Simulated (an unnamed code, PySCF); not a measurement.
Reaction R1 + 2 R2 → P1, each structure at its B3LYP-D3(BJ)/def2-SVP stationary point, reached from a drawn start (curvature not checked).
R1, H6O7Si2 (SMILES O[Si](O)(O)O[Si](O)(O)O) (charge 0, multiplicity 1):
```xyz
15

O      2.890     0.485     0.416
Si     1.446    -0.308     0.506
O      1.414    -1.445    -0.687
O      1.277    -0.885     2.039
O      0.156     0.716     0.282
Si    -1.366     0.521    -0.298
O     -1.796     1.883    -1.121
O     -1.280    -0.855    -1.238
O     -2.538     0.219     0.815
H      3.291     0.494    -0.461
H      0.523    -1.573    -1.060
H      2.057    -1.307     2.416
H     -1.069     2.389    -1.501
H     -2.114    -1.312    -1.402
H     -2.890     0.978     1.294
```
P1, F2H8O7Si2 (SMILES F.F.O[Si](O)(O)O[Si](O)(O)O) (charge 0, multiplicity 1):
```
atom    x (Å)    y (Å)    z (Å)
----  -------  -------  -------
O      3.0205   0.1045   0.4284
Si     1.5604  -0.6435   0.4615
O      1.4489  -1.7527  -0.7476
O      1.2933  -1.1787   1.9753
O      0.4076   0.5637   0.1065
Si    -1.1171   0.5356  -0.5132
O     -1.4978   1.9926  -1.1340
O     -1.1157  -0.7566  -1.5468
O     -2.2617   0.1765   0.6616
H      3.5746  -0.1017  -0.3329
H      0.6122  -1.7351  -1.2412
H      0.3928  -1.5205   2.1304
H     -0.7143   2.5563  -1.2976
H     -1.9490  -1.0348  -1.9460
H     -2.6805   0.9372   1.0870
F      1.0690   2.8060  -1.0035
H      1.0987   2.0320  -0.4536
F     -1.3350  -1.8718   1.8487
H     -1.8072  -1.1091   1.5172
```
R2, HF (SMILES F) (charge 0, multiplicity 1):
```xyz
2

F      0.0000     0.0000     0.4624
H      0.0000     0.0000    -0.4624
```

P1 is a hydrogen-bonded complex of R1 with two intact HF molecules, so the reaction energy is a binding energy. P less R. No zero-point or thermal terms. One arrangement of each flexible species, with no search for the lowest. No counterpoise correction.

Cores are frozen in the correlated methods.

Codes used: unnamed code (Gaussian orbitals); PySCF for the D3/D4 terms. No computed number here is a measurement.

Total energies in hartree:

| structure | PBE/def2-TZVPP | B3LYP-D3(BJ)/def2-TZVPP | CCSD(T)/cc-pV(D+d)Z |
|---|---|---|---|
| R1 | -1109.025854 | -1109.946675 | -1107.419926 |
| P1 | -1309.846494 | -1310.968321 | -1307.921235 |
| R2 | -100.393476 | -100.492902 | -100.228130 |

Question: Work out the reaction energy at each level in kcal/mol (1 hartree = 627.50947 kcal/mol), and say how far PBE/def2-TZVPP lies from CCSD(T)/cc-pV(D+d)Z.

Answer: 
- PBE/def2-TZVPP: (-1309.846494) − (-1109.025854) − 2 × (-100.393476) = -0.033688 hartree = -21.14 kcal/mol
- B3LYP-D3(BJ)/def2-TZVPP: (-1310.968321) − (-1109.946675) − 2 × (-100.492902) = -0.035842 hartree = -22.49 kcal/mol
- CCSD(T)/cc-pV(D+d)Z: (-1307.921235) − (-1107.419926) − 2 × (-100.228130) = -0.045049 hartree = -28.27 kcal/mol
PBE/def2-TZVPP less CCSD(T)/cc-pV(D+d)Z: 7.13 kcal/mol. This is not PBE's own miss: the bases differ, and without a counterpoise correction the small double-zeta basis overbinds a hydrogen-bonded complex in CCSD(T), by an amount that can be as large as this difference. CCSD(T)/cc-pV(D+d)Z is only the level counted from, and no exact or measured value.

The unnamed code is a quantum-chemistry and plane-wave program.
